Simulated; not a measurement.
Geometry optimisation, RKS BHLYP/6-31G*.

The input (input.yaml):

```yaml
crystal:
  periodic: [false, false, false]
  atoms:
    - { symbol: Si, position_ang: [0.906262, 0.398857, -0.712482] }
    - { symbol: F, position_ang: [1.802367, 0.172861, 0.647037] }
    - { symbol: C, position_ang: [0.327221, -1.237133, -1.395636] }
    - { symbol: C, position_ang: [-0.431572, 1.676039, -0.464625] }
    - { symbol: H, position_ang: [1.871165, 0.965905, -1.682503] }
    - { symbol: H, position_ang: [0.377786, -1.047626, 1.762853] }
    - { symbol: C, position_ang: [-0.600477, -0.627143, 1.910591] }
    - { symbol: H, position_ang: [1.173753, -1.907893, -1.527725] }
    - { symbol: H, position_ang: [-0.113718, -1.074867, -2.379027] }
    - { symbol: H, position_ang: [-0.406667, -1.743088, -0.778221] }
    - { symbol: H, position_ang: [-0.069716, 2.495552, 0.153229] }
    - { symbol: H, position_ang: [-0.685892, 2.094745, -1.437893] }
    - { symbol: H, position_ang: [-1.339797, 1.29126, -0.015526] }
    - { symbol: H, position_ang: [-1.229152, -0.790173, 1.043747] }
    - { symbol: H, position_ang: [-1.074867, -1.100847, 2.765986] }
    - { symbol: H, position_ang: [-0.506597, 0.43355, 2.110095] }
basis:
  gaussian: { orbitals: "6-31G*" }
hamiltonian:
  xc: { name: BHLYP }
relax:
  f_tol: 0.03
  max_steps: 50
```

Run as:

```bash
$ dft run input.yaml --threads 2 --pin off --max-ram 3072MiB --backend cpu --events-out ev --progress --plain --runs-dir out
```

**Question.** Where does it end, and by what steps?

**Answer.** The run converged. The force dipped under the threshold on the way, but the program's further checks kept it going. After 23 steps the energy has fallen by 0.287 eV; H16 moved furthest, 1.48 Å.

```json
{"step": "0", "energy less start (eV)": "0.0000", "largest force component (eV/Å)": "0.960", "accepted": "yes"}
{"step": "1", "energy less start (eV)": "-0.1755", "largest force component (eV/Å)": "0.547", "accepted": "yes"}
{"step": "2", "energy less start (eV)": "-0.2255", "largest force component (eV/Å)": "0.373", "accepted": "yes"}
{"step": "3", "energy less start (eV)": "-0.2458", "largest force component (eV/Å)": "0.167", "accepted": "yes"}
{"step": "4", "energy less start (eV)": "-0.2575", "largest force component (eV/Å)": "0.159", "accepted": "yes"}
{"step": "5", "energy less start (eV)": "-0.2641", "largest force component (eV/Å)": "0.389", "accepted": "yes"}
{"step": "6", "energy less start (eV)": "-0.2713", "largest force component (eV/Å)": "0.266", "accepted": "yes"}
{"step": "7", "energy less start (eV)": "-0.2754", "largest force component (eV/Å)": "0.217", "accepted": "yes"}
{"step": "8", "energy less start (eV)": "-0.2741", "largest force component (eV/Å)": "0.235", "accepted": "no"}
{"step": "9", "energy less start (eV)": "-0.2799", "largest force component (eV/Å)": "0.025", "accepted": "yes"}
{"step": "10", "energy less start (eV)": "-0.2823", "largest force component (eV/Å)": "0.069", "accepted": "yes"}
{"step": "11", "energy less start (eV)": "-0.2823", "largest force component (eV/Å)": "0.200", "accepted": "no"}
{"step": "12", "energy less start (eV)": "-0.2819", "largest force component (eV/Å)": "0.110", "accepted": "no"}
{"step": "13", "energy less start (eV)": "-0.2832", "largest force component (eV/Å)": "0.007", "accepted": "yes"}
{"step": "14", "energy less start (eV)": "-0.2843", "largest force component (eV/Å)": "0.041", "accepted": "yes"}
{"step": "15", "energy less start (eV)": "-0.2847", "largest force component (eV/Å)": "0.087", "accepted": "yes"}
{"step": "16", "energy less start (eV)": "-0.2851", "largest force component (eV/Å)": "0.033", "accepted": "yes"}
{"step": "17", "energy less start (eV)": "-0.2856", "largest force component (eV/Å)": "0.009", "accepted": "yes"}
{"step": "18", "energy less start (eV)": "-0.2861", "largest force component (eV/Å)": "0.043", "accepted": "yes"}
{"step": "19", "energy less start (eV)": "-0.2864", "largest force component (eV/Å)": "0.052", "accepted": "yes"}
{"step": "20", "energy less start (eV)": "-0.2867", "largest force component (eV/Å)": "0.072", "accepted": "yes"}
{"step": "21", "energy less start (eV)": "-0.2869", "largest force component (eV/Å)": "0.112", "accepted": "yes"}
{"step": "22", "energy less start (eV)": "-0.2871", "largest force component (eV/Å)": "0.101", "accepted": "yes"}
{"step": "23", "energy less start (eV)": "-0.2874", "largest force component (eV/Å)": "0.015", "accepted": "yes"}
```

```xyz
16
Properties=species:S:1:pos:R:3
Si 1.076 0.476 -1.047
F 1.591 0.125 0.439
C 0.418 -1.084 -1.825
C -0.219 1.809 -0.919
H 2.251 0.968 -1.795
H -0.017 -0.580 2.189
C -0.894 -0.865 2.760
H 1.178 -1.861 -1.859
H 0.089 -0.897 -2.846
H -0.432 -1.475 -1.269
H 0.177 2.699 -0.434
H -0.572 2.101 -1.907
H -1.078 1.471 -0.345
H -1.661 -1.244 2.091
H -0.627 -1.640 3.472
H -1.278 -0.003 3.295
```

Whether the end is a true minimum wasn't checked by a vibrational analysis.

Time of the run: 68 s on 2 threads of Intel(R) Xeon(R) Platinum 8488C (Sapphire Rapids), with other jobs on the host, peak memory 0.26 GiB.
